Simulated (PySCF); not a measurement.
## Simulated characterisation data

[PySCF 2.14: geometry from GFN2-xTB; PBE0/pcSseg-1 with gauge-including orbitals; one averaged value for each set of equivalent atoms; relativity neglected; no solvent; single conformer]

Shifts are taken against calculated references (same method and geometry level): 1H, 13C vs TMS. Splittings of carbon signals by F and P are missing where no couplings were computed. Where no couplings were computed, multiplicities follow the n + 1 count of equivalent neighbours, and m marks all less simple cases (inequivalent or close neighbours, rings, F or P nearby). Shifts are as computed. Against solution values, carbons near 30 ppm lie about +3 ppm off and those near 130 ppm about +5 ppm. Of 1211 compounds with measured shifts, 218 miss one by over three times the rms of a fit or turn the order of signals round; such compounds aren't used in these exercises.

**1.** SMILES C=C[C@@H]1CC=CCC1, C8H12. 1H NMR (500 MHz, computed): δ 6.06 (m, 1H), 6.05 (m, 1H), 6.04 (m, 1H), 5.39 (m, 1H), 5.20 (m, 1H), 2.28 (m, 1H), 2.16 (m, 1H), 2.10 (m, 1H), 2.01 (m, 1H), 1.97 (m, 1H), 1.65 (m, 1H), 1.33 (m, 1H). 13C{1H} NMR (computed): δ 154.4, 134.8, 134.3, 119.1, 45.4, 36.5, 32.9, 29.7.

**2.** `CC(C)(C)c1cc(F)cnn1`, C8H11FN2. 1H NMR (500 MHz, computed): δ 9.51 (m, 1H), 7.35 (m, 1H), 1.51 (s, 9H). 13C{1H} NMR (computed): δ 175.5, 172.7, 145.1, 114.9, 39.6, 32.3.

**3.** SMILES C=C(C)C(=C)/C=C\C, C8H12. 1H NMR (500 MHz, computed): δ 6.60 (d, 1H), 5.92 (m, 1H), 5.47 (m, 1H), 5.43 (m, 1H), 5.43 (m, 1H), 5.30 (m, 1H), 2.14 (s, 3H), 1.63 (d, 3H). 13C{1H} NMR (computed): δ 156.1 (C), 151.7 (C), 139.2 (CH), 138.6 (CH), 124.2 (CH2), 119.1 (CH2), 24.1 (CH3), 21.7 (CH3).

Timing: 3 timed runs behind this (PBE0/pcSseg-1 NMR shielding; inputs of 20 to 22 atoms) took 41 s to 2.8 min of wall time each, on one thread of Arm Neoverse V1 (where recorded). Some hosts were shared with other jobs.
